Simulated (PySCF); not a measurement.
Correlation energy of U⁷⁹⁺ (uranium, charge +79)

[Ne] 3s2 3p1, 2P determinant. Computed with PySCF 2.14 in an uncontracted even-tempered set (16 s from 27 bohr⁻², ratio 2.5; 10 p from 36 bohr⁻², ratio 2.5; 4 d from 130 bohr⁻², ratio 2.7; 4 f from 200 bohr⁻², ratio 2.7), with no relativity, point nucleus. Frozen: 1s2; 11 electrons correlated; the 17 highest virtual orbitals of each spin left out.

```tsv
level	correlation energy (mhartree)
CCSD	-629.16
(T)	-1.69
CCSD(T)	-630.85
```

Diagnostics: T1 = 0.00067, D1 = 0.0029, largest double amplitude 0.083.

A non-relativistic calculation at this Z misses sizeable relativistic shifts. Spin-orbit coupling, absent here, splits the open shell strongly.

Cost of the coupled-cluster step: of the order of 28 core-seconds, for 11 correlated electrons.

At this charge a non-relativistic calculation is a model, useful for the Z dependence of the correlation energy.
